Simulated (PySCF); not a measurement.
Order these species by their calculated properties.

Species are written as SMILES; each is one conformer at its optimised geometry, gas phase, non-relativistic unless stated. Electronic properties by PySCF.

The conformers computed, where there is a choice (atom-mapped SMILES and torsion angles):
- `[CH2:1][CH2:2][O:3][CH2:4][C:5](=[CH2:6])[CH3:7]`: C1–C2–O3–C4 -69°, C2–O3–C4–C5 179°, O3–C4–C5–C6 126°
- `[CH2:1]=[CH:2][C:3]([OH:4])[CH:5]([CH3:6])[CH3:7]`: C1–C2–C3–O4 0°, C2–C3–C5–C6 116°, H–O4–C3–C2 0°
- `[CH3:1][C@@H:2]([SiH2:3])[CH2:4][CH2:5][Cl:6]`: C1–C2–C4–C5 173°, C2–C4–C5–Cl6 -178°
- `[CH2:1][C@H:2]([OH:3])[C:4](=[CH2:5])[CH2:6][CH3:7]`: C1–C2–C4–C5 88°, C2–C4–C6–C7 -84°, H–O3–C2–C1 -46°
- `[CH3:1][O:2][CH2:3][C:4]1[CH2:5][CH2:6][CH2:7]1`: C1–O2–C3–C4 -66°, O2–C3–C4–C5 157°
- `[CH3:1][SiH2:2][C:3]([F:4])([F:5])[F:6]`: C1–Si2–C3–F4 -60°
- `[CH3:1][CH:2]([CH3:3])[C@H:4]([CH3:5])[Cl:6]`: C1–C2–C4–C5 -178°
- `[CH3:1][C:2]([CH3:3])([CH3:4])[CH2:5][C:6]#[O+:7]`: C1–C2–C5–C6 -61°
- `[CH2:1]=[CH:2][C:3]1=[CH:4][C:5](=[O:6])[CH2:7]1`: C1–C2–C3–C4 180°
- `[CH2:1]=[CH:2][CH+:3][CH2:4][O:5][CH2:6][CH3:7]`: C1–C2–C3–C4 0°, C2–C3–C4–O5 1°, C3–C4–O5–C6 -179°, C4–O5–C6–C7 -168°

Question: Rank by smallest rotational constant, highest first (GFN2-xTB).
A. `[CH2][C@H](O)C(=C)CC` [radical]
B. `C[C@@H]([SiH2])CCCl` [radical]
C. `C=C[C](O)C(C)C` [radical]
D. `[CH2]COCC(=C)C` [radical]
E. `COC[C]1CCC1` [radical]

Answer: A (1.704 GHz), C (1.557 GHz), E (1.429 GHz), D (1.231 GHz), B (0.834 GHz).

Question: Rank by lowest singlet excitation, lowest first (TDDFT PBE0/def2-SVPD at GFN2-xTB geometries).
A. `FC(F)([SiH2]C)F`
B. `CC(C)(C)CC#[O+]`
C. `CC(C)[C@H](C)Cl`
D. `C=CC1=CC(=O)C1`

Answer: D (3.45 eV), B (5.57 eV), C (7.34 eV), A (8.33 eV).

By how much do the two ends of that ranking differ?

By 4.88 eV, between `C[SiH2]C(F)(F)F` and `C=CC1=CC(=O)C1`.

Question: Rank by HOMO energy, lowest first (PBE0/def2-SVPD at GFN2-xTB geometries).
A. `CC(C)[C@H](C)Cl`
B. `C=C[CH+]COCC`
C. `CC(C)(C)CC#[O+]`
D. `C[SiH2]C(F)(F)F`

Answer: C (-14.28 eV), B (-12.42 eV), D (-9.35 eV), A (-8.24 eV).

Question: Rank by lowest triplet excitation (Tamm–Dancoff), lowest first (TDA PBE0/def2-SVPD at GFN2-xTB geometries).
A. `CC(C)[C@H](C)Cl`
B. `C=CC1=CC(=O)C1`
C. `C=C[CH+]COCC`
D. `C[SiH2]C(F)(F)F`
E. `CC(C)(C)CC#[O+]`

Answer: C (1.94 eV), B (2.82 eV), E (5.27 eV), A (6.67 eV), D (7.65 eV).

Question: Rank by static isotropic polarisability, lowest first (PBE0/def2-SVPD at GFN2-xTB geometries).
A. `C[SiH2]C(F)(F)F`
B. `CC(C)[C@H](C)Cl`
C. `CC(C)(C)CC#[O+]`
D. `C=C[CH+]COCC`

Answer: A (54.8 au), C (69.3 au), B (75.9 au), D (79.5 au).

By how much do the two ends of that ranking differ?

By 24.7 au, between `C=C[CH+]COCC` and `C[SiH2]C(F)(F)F`.

Question: Rank by HOMO–LUMO gap, highest first (PBE0/def2-SVPD at GFN2-xTB geometries).
A. `C[SiH2]C(F)(F)F`
B. `CC(C)[C@H](C)Cl`
C. `C=C[CH+]COCC`
D. `C=CC1=CC(=O)C1`
E. `CC(C)(C)CC#[O+]`

Answer: A (9.44 eV), B (8.83 eV), E (6.84 eV), D (5.00 eV), C (3.44 eV).

By how much do the two ends of that ranking differ?

By 6.00 eV, between `C[SiH2]C(F)(F)F` and `C=C[CH+]COCC`.

Time and hardware: 10 timed runs behind this (inputs of 11 to 18 atoms) needed 18 to 81 s of wall time each (median 39 s), on one thread of various Arm Neoverse and Intel Xeon processors. The hosts were shared, so the times are rough.
